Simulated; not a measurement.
The numbers below are computed, except where a source is named.
All-electron atom: the rutherfordium ion Rf+ in [Rn] 5f14 6d1 7s2.

Code: a radial shooting solver on a logarithmic mesh with Libxc functionals. Model: scalar-relativistic Kohn-Sham, r2SCAN, spin-unpolarised, spherical densities, finite nucleus; meta-GGA in the generalised Kohn-Sham scheme; Fermi nuclear charge, rms radius 5.95 fm (estimated from 0.836 A^(1/3) + 0.57 fm).

Energy parts (eV):
| part | energy |
|---|---|
| total | -1046697.29 |
| kinetic | 1309240.75 |
| electron-nucleus | -2720829.92 |
| Hartree | 381009.40 |
| exchange-correlation | -16117.52 |

Orbitals (lengths in bohr, moments of r in powers of bohr; <r^-3> diverges for s and p1/2; r(90%) holds 90 % of the orbital's charge):
| orbital | occ. | eigenvalue (eV) | <r^2> | <r^-3> | r(90%) | <r> |
|---|---|---|---|---|---|---|
| 1s | 2 | -157817.2 | 0.0001811 | - | 0.0211 | 0.01124 |
| 2s | 2 | -31060.73 | 0.002659 | - | 0.0741 | 0.04711 |
| 2p | 6 | -24472.75 | 0.002577 | 81720 | 0.0752 | 0.04576 |
| 3s | 2 | -8163.597 | 0.01712 | - | 0.180 | 0.1221 |
| 3p | 6 | -6378.819 | 0.01948 | 20870 | 0.194 | 0.1294 |
| 3d | 10 | -5115.412 | 0.01647 | 2027 | 0.184 | 0.1187 |
| 4s | 2 | -2240.246 | 0.07708 | - | 0.373 | 0.2614 |
| 4p | 6 | -1659.224 | 0.09362 | 5852 | 0.414 | 0.2872 |
| 4d | 10 | -1175.306 | 0.1011 | 530.7 | 0.437 | 0.2967 |
| 4f | 14 | -699.5357 | 0.09410 | 123.2 | 0.436 | 0.2851 |
| 5s | 2 | -538.0003 | 0.3105 | - | 0.742 | 0.5272 |
| 5p | 6 | -350.7398 | 0.4050 | 1539 | 0.852 | 0.6008 |
| 5d | 10 | -181.3802 | 0.5382 | 119.6 | 0.998 | 0.6886 |
| 6s | 2 | -87.2672 | 1.463 | - | 1.63 | 1.144 |
| 6p | 6 | -42.7873 | 2.375 | 242.2 | 2.10 | 1.452 |
| 5f | 14 | -26.4324 | 1.058 | 16.44 | 1.47 | 0.9374 |
| 7s | 2 | -12.5976 | 10.42 | - | 4.40 | 3.049 |
| 6d | 1 | -9.2835 | 6.952 | 7.504 | 3.78 | 2.430 |
| 7p | 0 | -6.0360 | 19.08 | 24.52 | 5.99 | 4.113 |

The highest occupied level is 6d at -9.283 eV. Summed over all electrons, <r^2> = 71.58 bohr^2, which gives a Langevin (diamagnetic) susceptibility term of -56.7 x 10^-6 cm^3/mol. The density falls to 0.001 e/bohr^3 at r = 4.58 bohr. The electron density at the nucleus is 1.95e+07 e/bohr^3 (large components only). For comparison, the ionisation energy in NIST's Atomic Spectra Database is 14.35 eV (theoretical). In exact Kohn-Sham theory the highest level is minus the ionisation energy, but local and semilocal functionals leave it too shallow, through self-interaction and a potential that decays too fast; potentials with the right tail come closer.

Beside tabulated values, note that spin-unpolarised runs miss the spin-polarisation part of the exchange energy of open shells, and scalar-relativistic runs lack spin-orbit coupling.

The calculation behind this took 0.18 s on one thread (processor not recorded).
